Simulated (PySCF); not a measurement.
Si(F)(NH2)3 (FH₆N₃Si), SMILES N[Si](N)(N)F. Atoms are numbered in the order given.

```xyz
11

N     -0.7498    -0.3092     1.5147
Si    -0.0017     0.0037     0.0000
N      0.3736     1.6652     0.0000
N     -0.7498    -0.3092    -1.5147
F      1.2379    -1.0581     0.0000
H     -0.7394    -1.2481     1.8944
H     -1.5778     0.1987     1.7997
H      0.6999     2.1211    -0.8427
H      0.6999     2.1211     0.8427
H     -1.5778     0.1987    -1.7997
H     -0.7394    -1.2481    -1.8944
```
Charge 0, spin multiplicity 1.

Coordinates come from a PBE0-D3(BJ)/def2-SVP optimisation. One conformer was computed; it need not be the lowest.

The numbers are results of PBE/def2-TZVP (PySCF), not measurements.

ESP charges are fitted to the potential on shells at 1.4 to 2.0 van der Waals radii. Atomic charges (e):

```
atom  Mulliken    IAO  ESP fit  Löwdin  meta-Löwdin
----  --------  -----  -------  ------  -----------
N1       -0.57  -0.87    -1.02   -0.24        -0.75
Si2       0.67   1.51     0.97   -0.26         1.30
N3       -0.58  -0.86    -0.91   -0.21        -0.74
N4       -0.57  -0.87    -1.02   -0.24        -0.75
F5       -0.31  -0.54    -0.29    0.00        -0.51
H6        0.23   0.27     0.38    0.16         0.24
H7        0.22   0.27     0.39    0.16         0.24
H8        0.23   0.28     0.36    0.16         0.24
H9        0.23   0.28     0.36    0.16         0.24
H10       0.22   0.27     0.39    0.16         0.24
H11       0.23   0.27     0.38    0.16         0.24
```

Computed Mayer and Wiberg (Löwdin basis) orders of the bonds:
```json
[
 {"bond": "N1–Si2", "Mayer": "1.16", "Wiberg": "1.50"},
 {"bond": "Si2–N3", "Mayer": "1.20", "Wiberg": "1.55"},
 {"bond": "Si2–N4", "Mayer": "1.16", "Wiberg": "1.50"},
 {"bond": "Si2–F5", "Mayer": "1.11", "Wiberg": "1.65"},
 {"bond": "N1–H6", "Mayer": "0.92", "Wiberg": "0.95"},
 {"bond": "N1–H7", "Mayer": "0.92", "Wiberg": "0.96"},
 {"bond": "N3–H8", "Mayer": "0.92", "Wiberg": "0.95"},
 {"bond": "N3–H9", "Mayer": "0.92", "Wiberg": "0.95"},
 {"bond": "N4–H10", "Mayer": "0.92", "Wiberg": "0.96"},
 {"bond": "N4–H11", "Mayer": "0.92", "Wiberg": "0.95"}
]
```
